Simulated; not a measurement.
`C[CH2][In]([OH])[F]` + HCl → `C[CH2][In]([F])[Cl]` + H₂O at 400 K and 1 bar (ligand exchange at the In–O bond).

Gas-phase electronic energies from the program, PBE0-D4/def2-TZVP geometries. CBS: MP2 limit from def2 TZ/QZ plus the TZ coupled-cluster correction, frozen cores. This one scheme is used for every species. def2 core potentials past Kr. For In outer-core shells are correlated without core-valence functions, which leaves a few kJ/mol of doubt a bond. One conformer a species, not always the lowest.

```json
{"species": "`C[CH2][In]([OH])[F]`", "CCSD(T)/CBS energy (Eh)": "-444.54921", "H − E (kJ/mol)": "245.7", "S (J/(mol·K))": "428.7"}
{"species": "HCl", "CCSD(T)/CBS energy (Eh)": "-460.38127", "H − E (kJ/mol)": "29.6", "S (J/(mol·K))": "195.4"}
{"species": "`C[CH2][In]([F])[Cl]`", "CCSD(T)/CBS energy (Eh)": "-828.58684", "H − E (kJ/mol)": "212.8", "S (J/(mol·K))": "431.0"}
{"species": "H₂O", "CCSD(T)/CBS energy (Eh)": "-76.37941", "H − E (kJ/mol)": "69.8", "S (J/(mol·K))": "198.6"}
```

H − E and S are ideal-gas, rigid-rotor, harmonic terms from PBE0-D4/def2-TZVP, for one conformer and one mirror image of each species. 1 Eh = 2625.50 kJ/mol, R = 8.31446 J/(mol·K).

Question: By hand: ΔE, ΔH, ΔS and ΔG.

Answer: ΔE = (-828.58684) + (-76.37941) − (-444.54921) − (-460.38127) = -0.03577 Eh = -93.9 kJ/mol. Δ(H − E) = 212.8 + 69.8 − 245.7 − 29.6 = 7.3, so ΔH = -86.6 kJ/mol. ΔS = 431.0 + 198.6 − 428.7 − 195.4 = 5.5 J/(mol·K). ΔG = -86.6 − 400 × (5.5)/1000 = -88.8 kJ/mol.

Question: By hand: the equilibrium constant, and the temperature at which ΔG would vanish if ΔH and ΔS stayed fixed.

Answer: log₁₀ K = −ΔG/(RT ln 10) = 11.6. ΔH and −TΔS have one sign here, so there is no such temperature. One of them is within its doubt of zero, so this could turn.

The number of gas molecules stays the same, so ΔS is small and ΔH decides. A doubt of 5 kJ/mol in ΔE shifts log₁₀ K by 0.7 here. Other conformers and mirror images would add mixing entropy, several J/(mol·K) or more a flexible species. Modes under 60 cm⁻¹, often nearly free rotors, make the harmonic entropy too high. These are equilibria of isolated gas molecules and say nothing of rates. Largest T1 diagnostic: 0.015 (customary marks: 0.02 for closed shells, 0.045 for open ones).

Wall times of runs on species here (2 to 11 atoms): PBE0-D4/def2-TZVP relaxation (4 runs), 0.65 s to 2.2 min each; PBE0-D4/def2-TZVP vibrational analysis (4 runs), 0.8 s to 3.2 min each. They ran on 2 to 4 threads of Arm Neoverse V2 (where recorded). Some hosts were shared, and the program was a development build.
